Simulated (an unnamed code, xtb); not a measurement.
One start, two levels: C2H9FSi2 (intended: SMILES C[Si@H]([SiH3])CF), force-field geometry of the drawing.

```xyz
14

C     -1.5740    -0.6091     0.6709
Si     0.0190     0.3366     0.4428
Si     0.0885     1.1766    -1.6242
C      1.4705    -0.8104     0.6917
F      1.4403    -1.3214     1.9749
H     -1.6210    -1.4369    -0.0662
H     -2.4341     0.0739     0.5160
H     -1.6126    -1.0257     1.6983
H      0.0846     1.4327     1.4204
H      0.0223     0.0757    -2.5965
H      1.3436     1.9203    -1.8061
H     -1.0555     2.0787    -1.8223
H      1.4135    -1.6426    -0.0396
H      2.4148    -0.2485     0.5399
```
Charge 0, spin multiplicity 1.

With GFN2-xTB as run in xtb the first stationary point (very flat minimum (lowest mode 12 cm⁻¹; its symmetry is not resolved)) lies 25.18 kJ/mol below the start; the intended bonds are there; point group C1.

Task: What does PBE0/def2-TZVP, restricted in the unnamed code give from the same start?

Result: The same connectivity: the first stationary point (minimum) lies 16.06 kJ/mol below the start; the intended bonds are there; point group C1.
Distances (Å): C1–Si2 1.873, C1–H6 1.092, C1–H7 1.092, C1–H8 1.093, Si2–Si3 2.348, Si2–C4 1.901, Si2–H9 1.491, Si3–H10 1.490, Si3–H11 1.489, Si3–H12 1.489, C4–F5 1.394, C4–H13 1.096, C4–H14 1.095; angles (°): Si2–C1–H6 111.2, Si2–C1–H7 111.1, Si2–C1–H8 109.8, H6–C1–H7 108.2, H6–C1–H8 108.2, H7–C1–H8 108.3, C1–Si2–Si3 112.2, C1–Si2–C4 109.9, C1–Si2–H9 110.0, Si3–Si2–C4 108.4, Si3–Si2–H9 108.5, C4–Si2–H9 107.8, Si2–Si3–H10 110.8, Si2–Si3–H11 111.1 (the first ones only).  Bonds are judged by distance (1.2 times the sum of covalent radii, 1.32 for bridging hydrogen, 1.5 where pieces are held stiffly; atoms across a flat four-ring of two O, N, S or halogen bridges, and doubly bridged s-block atoms, are not joined).
